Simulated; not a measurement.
Mt4+, configuration [Rn] 5f14 6d5. All-electron calculation, scalar-relativistic Kohn-Sham, PBE, spin-polarised, spherical densities, finite nucleus; open shells are filled with parallel spins first (spin-orbit coupling, left out, can overturn this in heavy ions); Fermi nuclear charge, rms radius 6.02 fm (estimated from 0.836 A^(1/3) + 0.57 fm). Program: a radial shooting solver on a logarithmic mesh with Libxc functionals.

Unscreened Slater integrals over Kohn-Sham orbitals (hartree). They are taken over the spin-up orbitals.

integral,value
"F0(6d,6d)",0.53149
"F2(6d,6d)",0.28927
"F4(6d,6d)",0.19598
"F0(6d,5f)",0.65491
"F2(6d,5f)",0.20319
"F4(6d,5f)",0.10296
"G1(6d,5f)",0.074663
"G3(6d,5f)",0.066014
"G5(6d,5f)",0.052930
"F0(6d,6p)",0.60026
"F2(6d,6p)",0.30155
"G1(6d,6p)",0.34045
"G3(6d,6p)",0.21590
"F0(6d,6s)",0.63207
"G2(6d,6s)",0.16173
"F0(5f,5f)",1.1646
"F2(5f,5f)",0.59134
"F4(5f,5f)",0.39300
"F6(5f,5f)",0.29151
"F0(5f,6p)",0.84186
"F2(5f,6p)",0.34450
"G2(5f,6p)",0.17466
"G4(5f,6p)",0.13749
"F0(5f,6s)",0.98949
"G3(5f,6s)",0.26956
"F0(6p,6p)",0.72133
"F2(6p,6p)",0.39706
"F0(6p,6s)",0.79062
"G1(6p,6s)",0.46917
"F0(6s,6s)",0.89814

Derived for the open shells (J is the average intra-shell exchange parameter used in DFT+U). 6d: Racah B = F2/49 - 5 F4/441 = 0.003681 hartree, C = 35 F4/441 = 0.01555 hartree, C/B = 4.22, F4/F2 = 0.677, J = (F2 + F4)/14 = 0.03466 hartree.

The calculation behind this needed 0.46 s of wall time on one thread (processor not recorded).
